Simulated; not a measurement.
Reactions of C₂H₆ClNOSi, SMILES `C=C[Si](N)(O)Cl`.

Computed with an electronic-structure code on PBE0-D4/def2-TZVP structures; ΔE is electronic, products minus reactants. CBS: MP2 limit from def2 TZ/QZ plus the TZ coupled-cluster correction, frozen cores. This one scheme is used for every species. One conformer a species, not always the lowest.

(1) Order these by ΔE at CCSD(T)/CBS, lowest first. (Estimate.)
A. `C=C[Si](N)(O)Cl` + `C=C(N)O` → `C=COC(=C)N` + `N[SiH](O)Cl`
B. `C=C[Si](N)(O)Cl` + `C[O][AlH2]` → `C[Si](N)(O)Cl` + `C=C[O][AlH2]`
C. `C=C[Si](N)(O)Cl` + `CN[SiH3]` → `C=CN(C)[SiH3]` + `N[SiH](O)Cl`
D. `C=C[Si](N)(O)Cl` + NH₃ → `N[Si](N)(O)Cl` + `C=C`
E. `C=C[Si](N)(O)Cl` + `CC(C)(C)N` → `N[Si](N)(O)Cl` + `C=CC(C)(C)C`

Largest T1 diagnostic: 0.013, for `C=C[O][AlH2]`.

## Answers

(1) E (-1.07 eV), D (-0.70 eV), B (-0.45 eV), C (+0.28 eV), A (+0.78 eV).

Wall-clock times of runs on species here: PBE0-D4/def2-TZVP vibrational analysis (11 runs), 7.5 s to 5.1 min each. They ran on 2 to 4 threads of various AMD EPYC, Arm Neoverse and Intel Xeon processors (where recorded). Some shared hosts; development build.
